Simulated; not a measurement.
CH8Si2Te (`[SiH3]C[Te][SiH3]`). Total charge 0; spin multiplicity 1. Te: def2 effective core potential.

```xyz
12

Si   -0.6343   -1.4194    0.8648
C     0.0103   -1.1953   -0.8753
Te    1.7501    0.0870   -0.9305
Si    0.5866    2.1473   -0.1511
H    -1.0158   -0.0972    1.4277
H    -1.8392   -2.2973    0.8733
H     0.4180   -2.0280    1.7169
H     0.3563   -2.1423   -1.2946
H    -0.7320   -0.7764   -1.5551
H     0.4375    2.2340    1.3232
H    -0.7592    2.2052   -0.7793
H     1.4216    3.2823   -0.6201
```

(1) What are the harmonic wavenumbers in cm⁻¹ at PBE0-D4/def2-TZVP (finite differences of forces, unscaled)? (Estimate.)

(2) Is this a minimum?

(3) Give the ideal-gas thermochemistry at 298.15 K and 1 bar (rigid rotor, harmonic oscillator; point group C1, symmetry number 1).

(4) Rotational constants (cm⁻¹)?

## Answers

(1) The calculation gave: 41, 85, 138, 146, 175, 340, 464, 487, 544, 553, 664, 746, 774, 875, 919, 931, 938, 949, 950, 1024, 1071, 1400, 2202, 2217, 2225, 2234, 2238, 2240, 3087, 3152.

(2) Yes, all 30 modes are real.

(3) Zero-point energy 202.2 kJ/mol; H(298) − E = 226.4 kJ/mol; entropy 389.4 J/(mol·K), of which translation 175.2, rotation 120.5, vibration 93.8; G(298) − E = 110.3 kJ/mol. Modes under 100 cm⁻¹ are hindered rotations or soft bends, so the harmonic entropy is rough.

(4) 0.08771, 0.0489, 0.03398.

Wall times of runs on this molecule (12 atoms): PBE0-D4/def2-TZVP relaxation, 80 s; PBE0-D4/def2-TZVP vibrational analysis, 3 min. They ran on 4 threads of AMD EPYC 7B13. The hosts were shared with other jobs. The program was a development build.
